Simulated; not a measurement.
Reactions of C₂H₈O₂Si₂, SMILES `O[SiH](O)C=C[SiH3]`.

Gas-phase electronic energies from the program, PBE0-D4/def2-TZVP geometries. CCSD(T)/CBS is the MP2 limit (def2-TZVPP, def2-QZVPP) plus CCSD(T) − MP2 in def2-TZVPP, frozen cores. This one scheme is used for every species. Double bonds are as drawn, so ΔE can hold a change between cis and trans. DFT in def2-TZVPP. def2 core potentials past Kr. For Br, Ge, I outer-core shells are correlated without core-valence functions, which leaves a few kJ/mol of doubt a bond. Scalar relativity is left out up to krypton. One conformer a species, not always the lowest.

```
                                                                                 reaction  CCSD(T)/CBS(def2) (eV)
                          `O[SiH](O)/C=C/[SiH3]` + `CCI` → `CC[SiH](O)O` + `[SiH3]/C=C/I`                       ?
`O[SiH](O)/C=C/[SiH3]` + `O[SiH](Br)O[SiH3]` → `[SiH3]O[SiH](Br)O[SiH3]` + `C=C[SiH](O)O`                   -1.15
              `O[SiH](O)/C=C/[SiH3]` + `CN[SiH2]F` → `CN([SiH2]F)[SiH](O)O` + `C=C[SiH3]`                       ?
 `O[SiH](O)/C=C/[SiH3]` + `[OH][Ge][O][SiH3]` → `[SiH3][O][Ge][O][SiH3]` + `C=C[SiH](O)O`                       ?
                  `O[SiH](O)/C=C/[SiH3]` + `C[SiH2]N` → `C[SiH2]N[SiH](O)O` + `C=C[SiH3]`                   -0.84
              `O[SiH](O)/C=C/[SiH3]` + `O[SiH](O)F` → `O[SiH](O)O[SiH](O)F` + `C=C[SiH3]`                   -1.41
                         `O[SiH](O)/C=C/[SiH3]` + `CC=O` → `O[SiH2]/C=C/[SiH3]` + `O=CCO`                    2.04
                    `O[SiH](O)/C=C/[SiH3]` + `COB(N)O` → `COB(N)O[SiH3]` + `C=C[SiH](O)O`                   -0.98
                               `O[SiH](O)/C=C/[SiH3]` + HBr → `O[SiH](O)Br` + `C=C[SiH3]`                   -1.08
                        `O[SiH](O)/C=C/[SiH3]` + `C#CC` → `C[SiH](O)O` + `C#C/C=C\[SiH3]`                   -0.19
```

(1) Fill in the missing values. (Estimate.)

Largest T1 diagnostic: 0.015, for `[OH][Ge][O][SiH3]`.

## Answers

(1) The program gave: `O[SiH](O)/C=C/[SiH3]` + `CCI` → `CC[SiH](O)O` + `[SiH3]/C=C/I`: +0.04 eV; `O[SiH](O)/C=C/[SiH3]` + `CN[SiH2]F` → `CN([SiH2]F)[SiH](O)O` + `C=C[SiH3]`: -0.73 eV; `O[SiH](O)/C=C/[SiH3]` + `[OH][Ge][O][SiH3]` → `[SiH3][O][Ge][O][SiH3]` + `C=C[SiH](O)O`: -1.08 eV.

Wall-clock times of runs on species here (2 to 15 atoms): PBE0-D4/def2-TZVPP single point (26 runs), 0.5 to 29 s each on 2 to 4 threads, plus one NVIDIA H100 GPU for 7 of the runs; MP2/def2-QZVPP single point (22 runs), 5.5 to 43 s each on 2 to 4 threads, plus one NVIDIA H100 GPU for 7 of the runs; CCSD(T)/def2-TZVPP single point (26 runs), 0.89 s to 5 min each on 2 to 4 threads, plus one NVIDIA H100 GPU for 9 of the runs; PBE0-D4/def2-TZVP vibrational analysis (18 runs), 3.5 s to 3.3 min each on 2 to 4 threads, plus one NVIDIA H100 GPU for one of the runs. They ran on various AMD EPYC, Arm Neoverse and Intel Xeon processors (where recorded). Some hosts and some GPUs were shared, and the program was a development build.
